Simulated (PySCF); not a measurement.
Al(Cl)3(NH3) cation (AlCl₃H₃N), SMILES N.[Al]([Cl])([Cl])[Cl] (of its parts, which are bonded in the computed structure), charge +1, multiplicity 2. Atoms are numbered in the order given.

```xyz
8

Al     0.0000     0.0000    -0.1383
Cl    -1.7782     1.0266     0.4762
Cl     1.7782     1.0266     0.4762
Cl     0.0000    -2.0533     0.4762
N      0.0000     0.0000    -2.1301
H      0.0000    -0.9574    -2.5264
H      0.8291     0.4787    -2.5264
H     -0.8291     0.4787    -2.5264
```
Charge +1, spin multiplicity 2.

The structure is a stationary point at PBE-D3(BJ)/def2-SVP. The spin state was assumed, not searched. The isomer is the one that the SMILES or the coordinates give; other isomers of the formula were not compared.

The numbers are results of PySCF with PBE-D3(BJ)/def2-SVP, not measurements.

Frequencies are harmonic and unscaled.

Modes within 1.5 cm⁻¹ of each other (mostly degenerate sets) share a row, with their intensities summed.

Question: List the normal modes with their intensities. (Estimate from the structure and the level; the computed values follow.)

Answer: 
```
mode   ν (cm⁻¹)  IR (km/mol)  moving atoms (share of kinetic energy)
-----  --------  -----------  --------------------------------------
1–2          43          0.2                        Cl 86 %, Al 10 %
3            60          0.0                                  H 99 %
4–5         138          7.6        N 38 %, Cl 31 %, H 21 %, Al 10 %
6           152         26.3                Cl 51 %, Al 30 %, N 16 %
7           364         10.7                         Cl 74 %, N 18 %
8–9         472          6.1                        Al 58 %, Cl 40 %
10          535         40.5                 Al 48 %, N 38 %, H 10 %
11–12       686         16.3                          H 80 %, N 16 %
13         1293        201.1                          H 83 %, N 17 %
14–15      1567         88.2                                  H 96 %
16         3332         71.4                                  H 97 %
17–18      3429        172.1                           H 92 %, N 8 %
```
